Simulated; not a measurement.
Consider the ligand exchange at the Si–C bond: `F[CH]([SiH3])[SnH3]` + `[SiH3]C[AsH2]` → `[SiH3]C[AsH][SiH3]` + `F[CH2][SnH3]`.

Calculated with an electronic-structure code (gas phase, PBE0-D4/def2-TZVP geometries, no zero-point term in ΔE). CCSD(T)/CBS adds triple-zeta CCSD(T) − MP2 to the extrapolated MP2 energy (def2 sets, frozen cores). Functionals use def2-TZVPP. def2 core potentials past Kr. For As, Sn outer-core shells are correlated without core-valence functions, which leaves a few kJ/mol of doubt a bond. Scalar relativity is left out up to krypton. Each species was taken in one conformer, which may not be the lowest.

`F[CH]([SiH3])[SnH3]`:

Z-matrix (Å, degrees):
```
C
Si 1 1.886
Sn 1 2.179 2 114.0
F 1 1.403 2 110.1 3 121.6
H 1 1.096 2 110.1 3 -120.1
H 2 1.489 1 106.9 3 59.9
H 2 1.485 1 109.9 3 -58.7
H 2 1.486 1 111.5 3 179.8
H 3 1.708 1 109.0 2 -68.8
H 3 1.705 1 109.2 2 51.3
H 3 1.704 1 108.1 2 171.4
```

`[SiH3]C[AsH2]`:

Z-matrix (Å, degrees):
```
Si
C 1 1.867
H 1 1.487 2 109.7
H 1 1.491 2 111.7 3 120.3
H 1 1.487 2 109.7 3 -119.5
As 2 1.981 1 114.3 3 59.8
H 2 1.093 1 111.0 3 -60.9
H 2 1.093 1 111.0 3 -179.5
H 6 1.526 2 95.8 1 -45.9
H 6 1.526 2 95.8 1 46.2
```

`[SiH3]C[AsH][SiH3]`:

```xyz
13

Si   -1.184   -1.585   -1.356
C    -0.789   -0.299   -0.054
As    0.568    0.999   -0.709
Si    1.318    1.680    1.424
H    -2.271   -2.490   -0.893
H    -1.616   -0.921   -2.614
H     0.027   -2.401   -1.640
H    -1.687    0.283    0.171
H    -0.462   -0.783    0.868
H     1.702   -0.011   -0.848
H     2.575    2.464    1.294
H     1.551    0.519    2.327
H     0.270    2.545    2.030
```

`F[CH2][SnH3]`:

Cartesian coordinates in Å:
```
F 0.789 -0.296 1.872
C 0.283 -0.847 0.705
Sn -0.274 0.726 -0.680
H -0.586 -1.460 0.962
H 1.049 -1.492 0.268
H 1.101 1.659 -1.058
H -0.890 0.003 -2.101
H -1.472 1.708 0.032
```

**Question.** Is it downhill or uphill in electronic energy at CCSD(T)/CBS, and by how much? (Best estimate.)

**Answer.** Computed: Downhill: ΔE = -8.8 kcal/mol.

**Question.** What do these levels give: PBE-D4, PBE0-D4, PBE, r2SCAN, PBE0, SCS-MP2/def2-TZVPP? (Best estimate.)

**Answer.** The calculation gave: PBE-D4 -9.7, PBE0-D4 -10.1, PBE -9.8, r2SCAN -9.1, PBE0 -10.2, SCS-MP2/def2-TZVPP -8.9 kcal/mol.

Largest T1 diagnostic among the species: 0.013.

Wall times of runs on species here (8 to 13 atoms): PBE-D4/def2-TZVPP single point (4 runs), 1.6 to 3.9 s each; PBE0-D4/def2-TZVPP single point (4 runs), 1.8 to 6 s each; PBE0-D4/def2-TZVP relaxation (4 runs), 11 to 89 s each; CCSD(T)/def2-TZVPP single point (4 runs), 44 s to 6.6 min each; PBE0-D4/def2-TZVP vibrational analysis (3 runs), 65 s to 6.5 min each. They ran on 2 to 4 threads of various Arm Neoverse and Intel Xeon processors (where recorded). Some hosts were shared, and the program was a development build.
